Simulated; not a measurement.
**CH4BISi: structure from calculated spectroscopic constants**

These gas-phase data were calculated for one isomer of CH4BISi at B3LYP-D3(BJ)/def2-SVP (harmonic, unscaled wavenumbers; equilibrium rotational constants with average atomic masses):

- rotational constants: 6.269, 1.554, 1.302 GHz
- all wavenumbers above 1500 cm⁻¹: 3088, 3008, 2661, 2563

Candidates:

(1) `B/C=[SiH]/I`, a singlet
(2) `BC[Si]I`, a singlet
(3) `B=C[SiH2]I`, a singlet
(4) `[SiH2]=CBI`, a singlet

Problem. Which candidate do the data belong to?

Solution. Candidate (2). No mode falls between 2000 and 2380 cm⁻¹, where the Si–H stretch of (1), (3), (4) would stand.

The same quantities for all candidates:

```tsv
	rotational constants (GHz)	wavenumbers above 1500 cm⁻¹	E above the lowest, B3LYP-D3(BJ)/def2-SVP (kcal/mol)
(1)	24.22, 1.025, 0.9832	3193, 2612, 2530, 2283	0.9
(2)	6.269, 1.554, 1.302	3088, 3008, 2661, 2563	0.0
(3)	10.2, 1.205, 1.141	3215, 2817, 2239, 2230, 1518	1.8
(4)	34.21, 0.7804, 0.763	3178, 2630, 2290, 2253	2.1
```

Harmonic stretches to hydrogen usually lie a few per cent above observed fundamentals. Each candidate is one conformer. Atoms past krypton carry core potentials. Programs: an electronic-structure code.

Time and hardware: 8 timed runs behind this (inputs of 8 atoms) took 77 s to 6 min of wall time each (median 4 min), on one thread of Intel Xeon at 2.5 GHz (Skylake/Cascade Lake). Launch command: `dft run input.yaml --threads 1 --pin off --max-ram 2610MiB --events-out events.jsonl --progress --plain --runs-dir runs`. The hosts were shared, so the times are rough. The program was a development build.
